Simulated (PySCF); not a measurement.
**An isoelectronic set: 116 electrons**

CCSD(T) in PySCF with def2-SVP on every atom (core potentials on Tl, Pb, Bi, At), for the lowest determinant that a PBE0 search found; no spin–orbit coupling. All have 116 electrons, 10 of them in the valence shells, and the same state, a singlet (closed shell). For ions De leads to the atom and ion picked by measured ionisation energies and electron affinities.

```csv
species,difference of nuclear charges,Re (Å),ωe (cm⁻¹),k (mdyn/Å),De (eV),dissociates to
TlBr,46,2.678,196,1.29,3.67,Tl + Br
PbSe,48,2.458,274,2.55,3.82,Pb + Se
GaAt,54,2.688,197,1.18,3.27,Ga + At
PbBr⁺,47,2.534,257,2.23,n/a,Pb⁺ + Br
BiSe⁺,49,2.416,292,2.91,n/a,Bi⁺ + Se
GeAt⁺,53,2.518,263,2.22,n/a,Ge⁺ + At
```

(1) Which member of the whole set has the stiffest bond, and how does it compare with the softest?

Correlated steps freeze 13 core orbitals. Correlated levels converge slowly with the basis: in double zeta they bind strong bonds too weakly, by up to about 1 eV, and carry superposition errors of some tenths. These are scalar-relativistic numbers at best; spin–orbit coupling would shift them, the dissociation energy most. Where the molecule has an RHF reference, its open-shell atoms are computed with UHF. The CCSD T1 diagnostic is raised in BiSe⁺, GeAt⁺, PbSe, a sign that a single reference may not be enough there.

Results:

(1) BiSe⁺ with k = 2.91 mdyn/Å, 2.5 times that of GaAt.
